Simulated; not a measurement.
`C[Se][SiH3]` + `O[CH2][SnH]([F])[Cl]` → `[F][SnH]([SiH3])[Cl]` + `C[Se]CO`  (redistribution)

Gas-phase electronic energies from the program, PBE0-D4/def2-TZVP geometries. CCSD(T)/CBS is the MP2 limit (def2-TZVPP, def2-QZVPP) plus CCSD(T) − MP2 in def2-TZVPP, frozen cores. DFT in def2-TZVPP. B3LYP here is the variant with VWN-RPA as its local correlation; programs differ in this. Elements past krypton have def2 core potentials. For Se, Sn outer-core shells are correlated without core-valence functions, which leaves a few kJ/mol of doubt a bond. Scalar relativity is left out up to krypton. One conformer a species, not always the lowest.

`C[Se][SiH3]`:

Cartesian coordinates in Å:
```
C 1.172 -0.983 0.481
Se -0.767 -0.948 0.757
Si -1.167 0.930 -0.446
H 1.400 -1.082 -0.579
H 1.543 -1.855 1.017
H 1.628 -0.083 0.889
H -2.631 1.165 -0.382
H -0.739 0.761 -1.860
H -0.439 2.095 0.123
```

`O[CH2][SnH]([F])[Cl]`:

Z-matrix (Å, degrees):
```
C
Sn 1 2.144
O 1 1.410 2 106.4
H 1 1.095 2 107.7 3 121.5
H 1 1.096 2 107.2 3 -121.2
Cl 2 2.321 1 109.3 3 -118.5
F 2 1.920 1 105.8 3 130.3
H 2 1.696 1 121.2 3 9.6
H 3 0.961 1 109.0 2 179.6
```

`[F][SnH]([SiH3])[Cl]`:

```xyz
8

F     0.888    2.286   -0.449
Sn    0.951    0.563    0.403
Si   -1.215   -0.644   -0.242
Cl    2.732   -0.514   -0.636
H     1.444    0.900    1.998
H    -2.363    0.097    0.335
H    -1.154   -2.019    0.312
H    -1.283   -0.669   -1.721
```

`C[Se]CO`:

Cartesian coordinates in Å:
```
C -0.507 0.970 -1.199
Se 0.946 0.987 0.090
C 0.700 -0.846 0.725
O -0.519 -1.070 1.365
H -0.249 0.347 -2.054
H -1.410 0.602 -0.715
H -0.661 1.997 -1.528
H 1.565 -1.036 1.369
H 0.739 -1.518 -0.132
H -0.603 -0.431 2.079
```

**Question.** Is it downhill or uphill in electronic energy at CCSD(T)/CBS, and by how much? (Best estimate.)

**Answer.** Computed: Uphill: ΔE = +0.32 eV.

**Question.** What do these levels give: PBE-D4, r2SCAN-D4, ωB97M-V, B2PLYP, r2SCAN, PBE0, B3LYP, MP2/def2-TZVPP, CCSD(T)/def2-TZVPP, HF/def2-QZVPP, SCS-MP2/def2-QZVPP, MP2/CBS(def2)? (An estimate is asked.)

**Answer.** The calculation gave: PBE-D4 0.17, r2SCAN-D4 0.24, ωB97M-V 0.30, B2PLYP 0.27, r2SCAN 0.24, PBE0 0.23, B3LYP 0.24, MP2/def2-TZVPP 0.33, CCSD(T)/def2-TZVPP 0.30, HF/def2-QZVPP 0.37, SCS-MP2/def2-QZVPP 0.34, MP2/CBS(def2) 0.35 eV.

Largest T1 diagnostic among the species: 0.013.

From PBE to PBE0 (25 % exact exchange), in def2-TZVPP and without D4, ΔE moves by +0.06 eV. In def2-TZVPP, CCSD(T) changes the Hartree–Fock value by −0.07 eV (the triples alone add −0.01 eV) and MP2 changes it by −0.03 eV.

Wall-clock times of runs on species here (8 to 10 atoms): PBE-D4/def2-TZVPP single point (4 runs), 1.2 to 5.5 s each; r2SCAN-D4/def2-TZVPP single point (4 runs), 2.1 to 11 s each; wB97M-V/def2-TZVPP single point (4 runs), 5.5 to 26 s each; MP2/def2-QZVPP single point (4 runs), 8 to 42 s each; PBE0-D4/def2-TZVP relaxation (4 runs), 12 to 36 s each; CCSD(T)/def2-TZVPP single point (4 runs), 47 s to 3.9 min each. They ran on 2 to 4 threads of Arm Neoverse V1 or Arm Neoverse V2 (where recorded). Some hosts were shared with other jobs. The program was a development build.
